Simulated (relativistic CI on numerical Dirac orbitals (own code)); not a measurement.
What each ingredient does to the levels of Fm³⁹⁺

Base calculation: Dirac-Coulomb-Breit CI, KLI orbitals optimised for each configuration, model QED (radiative potential, 1s self-energy scaled to tabulated hydrogen-like ionisation energies), unscaled Slater integrals.

CI space (outside the closed core [Kr]): 4d¹⁰4f¹⁴5s, 4d¹⁰4f¹⁴5p, 4d¹⁰4f¹⁴5d, 4d¹⁰4f¹³5s², 4d¹⁰4f¹⁴5f, 4d¹⁰4f¹²5s5p², 4d¹⁰4f¹⁴5g, 4d¹⁰4f¹³5s5p, 4d¹⁰4f¹³5p², 4d¹⁰4f¹²5s²5p, 4d¹⁰4f¹²5s5d², 4d¹⁰4f¹³5p5d, 4d¹⁰4f¹³5s5d, 4d¹⁰4f¹⁴6s, 4d¹⁰4f¹²5s²5d, 4d⁹4f¹⁴5s². Levels of other configurations are missing.

Variants: (1) valence Slater integrals scaled by 0.9; (2) Breit term removed. Shifts of the energy above 4d¹⁰4f¹⁴5s ²S1/2, in eV, for the lowest level and the first level of each name with at least 55 % of one term (blank where a level changes its place among those of its configuration and J or its character, or is not in the variant):

```csv
Level,Base,Δ(1),Δ(2)
4d¹⁰4f¹⁴5s ²S1/2,0.000,0.000,0.000
4d¹⁰4f¹⁴5p ²P°1/2,86.115,-0.021,-1.019
4d¹⁰4f¹⁴5p ²P°3/2,215.512,-0.021,+0.307
4d¹⁰4f¹³5s² ²F°7/2,252.713,+0.189,-1.392
4d¹⁰4f¹³5s² ²F°5/2,271.936,+0.176,-0.829
4d¹⁰4f¹⁴5d ²D3/2,347.193,+0.019,+0.606
4d¹⁰4f¹³5s5p ⁴G5/2,348.277,+0.680,-1.821
4d¹⁰4f¹⁴5d ²D5/2,371.080,-0.021,+1.053
4d¹⁰4f¹³5s5p ⁴G11/2,458.903,+0.627,-0.994
4d¹⁰4f¹³5s5p ²D3/2,460.604,+0.484,-1.097
4d¹⁰4f¹³5s5p ⁴F9/2,462.319,+0.282,-1.041
4d¹⁰4f¹³5s5p ⁴D1/2,476.665,+0.781,-0.553
4d¹⁰4f¹³5s5p ⁴D3/2,478.732,+0.552,-0.537
4d¹⁰4f¹³5s5p ²F5/2,494.164,-0.977,-0.504
```

At this charge energies of transitions that change n are usually good to better than 1 %, and those within a shell (Δn = 0) to a few per cent.

Ionisation energy from the two ground configurations alone: base 1595.44 eV; Breit term removed 1597.21 eV. The NIST ASD value (theoretical) is 1600 eV.

LS names give the leading component of a level, which can be under half, so a name can repeat, a term be missing and a line seem to break the LS rules.

Run times: 3 timed runs behind this needed 1.9 to 2.1 s of wall time each, on one thread (processor not recorded).
